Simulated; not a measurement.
C+, configuration [He] 2s2 2p0.5 3s0.5 (fractional occupations, a model configuration). Calculated with a radial shooting solver on a logarithmic mesh with Libxc functionals: scalar-relativistic Kohn-Sham, revPBE, spin-polarised, spherical densities, finite nucleus; open shells are filled with parallel spins first; Fermi nuclear charge, rms radius 2.4702 fm.

Local quantities along the radius. ELF = 1/(1 + alpha^2) is the electron localisation function; alpha = (tau - tau_W)/tau_unif compares the Pauli kinetic energy density with that of the uniform gas (summed over spins). tau is taken from the large components.

```
   r/bohr * ELF (the largest magnitude, 1, reaches the edge; | marks zero)
  0.01064 |                                                      *
  0.01352 |                                                      *
  0.01719 |                                                      *
  0.02203 |                                                      *
    0.028 |                                                      *
   0.0356 |                                                      *
  0.04525 |                                                      *
  0.05753 |                                                      *
  0.07313 |                                                      *
  0.09297 |                                                      *
   0.1182 |                                                      *
   0.1514 |                                                      *
   0.1925 |                                                      *
   0.2448 |                                                      *
   0.3111 |                                                    *
   0.3955 |                               *
   0.5028 |    *
   0.6392 |  *
   0.8126 |                   *
    1.041 |                                                *
    1.324 |                                                    *
    1.683 |                                                 *
    2.139 |                      *
     2.72 |  *
    3.457 |       *
    4.395 |                                               *
    5.587 |                                                      *
     7.16 |                                                      *
    9.102 |                                                      *
    11.57 |                                                      *
```

On this mesh the ELF has minima near r = 0.57, 3.1 bohr, which separate the shells, and maxima near 1.3 (0.96).

Self-consistent cycle (total energy in hartree, residual of the potential): 1: -37.162998, 6e-01; 2: -37.177225, 4e-01; 3: -37.188117, 2e-02; 4: -37.188203, 2e-03; 5: -37.188207, 9e-04; 6: -37.188209, 2e-04; 7: -37.188209, 3e-05; 8: -37.188209, 1e-05; 9: -37.188209, 1e-05; 10: -37.188209, 9e-06; 11: -37.188209, 2e-06; 12: -37.188209, 2e-06; 13: -37.188209, 1e-06; 14: -37.188209, 2e-06; 15: -37.188209, 1e-07; 16: -37.188209, 8e-09; 17: -37.188209, 3e-09; 18: -37.188209, 5e-09; 19: -37.188209, 8e-10.

The run behind this needed 0.16 s of wall time on one thread (processor not recorded).
